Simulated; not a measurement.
Values are calculated unless marked as measured or tabulated.
Trend from Fe3+ to Hs3+: ionisation energy by Delta-SCF between NIST ground configurations, and size. Level of theory: scalar-relativistic Kohn-Sham, LDA (Slater exchange, Perdew-Wang correlation), spin-polarised, spherical densities, point nucleus; open shells are filled with parallel spins first (spin-orbit coupling, left out, can overturn this in heavy ions) (a radial shooting solver on a logarithmic mesh with Libxc functionals).

species      configuration  configuration of the ion  IE (eV)  NIST (eV)       kind  outermost  <r> outermost (bohr)  r at 0.001 e/bohr^3 (bohr)
Fe3+              [Ar] 3d5                  [Ar] 3d4   55.249      54.91       exp.         3d                 0.976                        2.71
Ru3+              [Kr] 4d5                  [Kr] 4d4   46.070         45     theory         4d                  1.43                        3.20
Os3+         [Xe] 4f14 5d5             [Xe] 4f14 5d4   43.046         41     theory         5d                  1.60                        3.37
Hs3+     [Rn] 5f14 6d4 7s1             [Rn] 5f14 6d4   39.519       37.7  semi-emp.         7s                  2.34                        3.74

Reference values: NIST Atomic Spectra Database (exp. = measured, semi-emp. = semi-empirical, theory = theoretical value adopted there). Open shells are spherical and high-spin; term and fine-structure splittings are not resolved. Spin-orbit splitting is averaged out at the scalar-relativistic level.

Timing: 8 timed runs behind this took 0.17 to 0.54 s of wall time each (median 0.32 s), on one thread (processor not recorded).
